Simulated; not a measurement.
A set of 12 reactions (ligand exchange), with CCSD(T)/CBS values in kJ/mol:

| reaction | ΔE |
| --- | --- |
| `O=C(O)[SeH]` + H₂Se → `[SeH][SeH]` + `O=CO` | -24.4 |
| `F[CH2][AlH][SiH3]` + `[AlH2][SH]` → `[AlH2][S][AlH][SiH3]` + `CF` | -157.5 |
| `C[SiH]1[SiH2][SiH2]1` + H–F → `F[SiH]1[SiH2][SiH2]1` + CH₄ | -112.3 |
| `B[SiH](Cl)[SnH3]` + NH₃ → `B[SiH](N)Cl` + `[SnH4]` | -16.0 |
| `[CH3][Y]([OH])[F]` + HCl → `[OH][Y]([F])[Cl]` + CH₄ | -264.7 |
| `C=C[CH2][Ge]([CH3])([F])[O]C` + NH₃ → `C[O][Ge]([CH3])([NH2])[F]` + `C=CC` | -24.2 |
| `[SiH3]CC[SiH3]` + `[OH][Ge][OH]` → `[OH][Ge][O][SiH3]` + `CC[SiH3]` | -115.2 |
| `[Cl][Al]1[CH2][S]1` + HBr → `[Br][Al]1[CH2][S]1` + HCl | -3.0 |
| `B[SiH]([SiH3])O[SiH3]` + `[NH2][GaH2]` → `B[NH][GaH2]` + `[SiH3]O[SiH2][SiH3]` | -150.9 |
| `C=N[Si](O)(F)Cl` + NH₃ → `C=N[Si](N)(O)F` + HCl | 32.8 |
| `C[SiH](F)CF` + H–F → `FC[SiH](F)F` + CH₄ | -146.2 |
| `[SiH3][CH]1[S][GeH2]1` + `C[O][In]([OH])[OH]` → `C[O][In]([OH])[O][SiH3]` + `[CH2]1[S][GeH2]1` | -89.1 |

Gas-phase electronic energies from the program, PBE0-D4/def2-TZVP geometries. CBS: MP2 limit from def2 TZ/QZ plus the TZ coupled-cluster correction, frozen cores. This one scheme is used for every species. Functionals use def2-TZVPP. B3LYP here is the variant with VWN-RPA as its local correlation; programs differ in this. Elements past krypton have def2 core potentials. For Br, Ga, Ge, In, Se, Sn, Y outer-core shells are correlated without core-valence functions, which leaves a few kJ/mol of doubt a bond. Scalar relativity is left out up to krypton. One conformer a species, not always the lowest. Close contacts that the SMILES don't draw, and that count in the energies: H···Al 2.01 Å in `[AlH2][S][AlH][SiH3]`; Cl···B 2.18 Å in `B[SiH](N)Cl`.

Task: Give the mean, mean absolute and largest difference (level minus CCSD(T)/CBS, kJ/mol) for: PBE0-D4, B3LYP-D4, ωB97X-V, ωB97M-V, B2PLYP, r2SCAN, B3LYP, HF/def2-TZVPP, MP2/def2-TZVPP, CCSD/def2-TZVPP, CCSD(T)/def2-TZVPP, MP2/def2-QZVPP, HF/CBS(def2), CCSD/CBS(def2). (Estimate.)

Result: The calculation gave: 
```
             level   mean  mean absolute  largest
           PBE0-D4    2.1            3.3      8.3
          B3LYP-D4   -2.2            4.6     11.4
           ωB97X-V   -2.6            4.6    -22.1
           ωB97M-V   -2.1            3.6    -16.2
            B2PLYP   -4.3            6.7    -14.3
            r2SCAN   -1.8            4.4     -9.2
             B3LYP   -4.2            8.7     23.5
     HF/def2-TZVPP  -16.5           20.4    -48.2
    MP2/def2-TZVPP   -1.4            3.1    -10.5
   CCSD/def2-TZVPP   -3.0            4.8    -14.7
CCSD(T)/def2-TZVPP   -1.1            3.0     -8.5
    MP2/def2-QZVPP   -1.0            3.0     -8.4
      HF/CBS(def2)  -17.3           21.4    -48.3
    CCSD/CBS(def2)   -1.9            2.7     -6.2
```

The largest T1 diagnostic in the set is 0.017, for `C[O][In]([OH])[OH]` (customary mark 0.02).

CCSD(T)/CBS is a level of theory with its own doubt, and the functionals carry their triple-zeta basis error, so these figures describe this set and don't rank the functionals.

Wall-clock times of runs on species here (2 to 19 atoms): PBE0-D4/def2-TZVPP single point (41 runs), 0.15 to 12 s each on 2 to 6 threads, plus one NVIDIA H100 GPU for 2 of the runs; B97M-V/def2-TZVPP single point (33 runs), 0.45 to 25 s each on 2 to 6 threads, plus one NVIDIA H100 GPU for one of the runs; CCSD(T)/def2-QZVPP single point (11 runs), 0.75 s to 8 min each on 2 to 4 threads, plus one NVIDIA H100 GPU for one of the runs; wB97M-V/def2-TZVPP single point (41 runs), 0.55 to 38 s each on 2 to 6 threads, plus one NVIDIA H100 GPU for 2 of the runs; PBE0-D4/def2-TZVP relaxation (41 runs), 0.65 s to 3.1 min each on 2 to 6 threads, plus one NVIDIA H100 GPU for 4 of the runs; PBE0-D4/def2-TZVP vibrational analysis (31 runs), 1.2 s to 4.4 min each on 2 to 4 threads. They ran on various AMD EPYC, Arm Neoverse and Intel Xeon processors (where recorded). Some hosts and some GPUs were shared, and the program was a development build.
